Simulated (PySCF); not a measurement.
A survey of 33S NMR shifts

Averaged over atoms made equivalent by symmetry, fast rotation or ring inversion, one conformer, in vacuum, non-relativistic Hamiltonian. Shieldings: GIAO PBE0/pcSseg-1; GFN2-xTB structure; PySCF 2.14.0 with density-fitted response routines.

Shieldings were converted by a linear fit to measured shifts: 33S: δ = 158.28 − 0.937σ (rms 33.3 ppm, 20 shifts vs sulfate, solution or neat liquid). A few per cent of atoms miss by over 2 rms, more outside the fitted compound classes.

(1) Give the 33S shifts of `C[Si](C)(C)CS(=O)(=O)Cl`, `CCS[SiH2]C(F)(F)F`, `CC(C)(C[SiH3])S(=O)(=O)Cl`.

(2) Match the shifts 61, 10, -143, -489 ppm to `COc1ccsc1`, `NC(=S)[C@@H](CF)C(F)(F)F`, `CC[C@H]([SiH3])CS(=O)(=O)Cl`, `C#CCP1(=S)CC=CC1`.

Answers

(1) 
```json
{"compound": "C[Si](C)(C)CS(=O)(=O)Cl", "environment": "sulfonyl sulfur", "δ (ppm)": "4"}
{"compound": "CCS[SiH2]C(F)(F)F", "environment": "sulfur bonded to C, Si", "δ (ppm)": "-462"}
{"compound": "CC(C)(C[SiH3])S(=O)(=O)Cl", "environment": "sulfonyl sulfur", "δ (ppm)": "48"}
```

(2) 61: NC(=S)[C@@H](CF)C(F)(F)F (thione sulfur); 10: CC[C@H]([SiH3])CS(=O)(=O)Cl (sulfonyl sulfur); -143: COc1ccsc1 (aromatic ring sulfur); -489: C#CCP1(=S)CC=CC1 (sulfur bonded to P).

Cost: 7 timed runs behind this (PBE0/pcSseg-1 NMR shielding; inputs of 13 to 20 atoms) took 17 s to 2.6 min of wall time each (median 78 s), on one thread of various Arm Neoverse and Intel Xeon processors (where recorded). Some hosts were shared, so the times are rough.
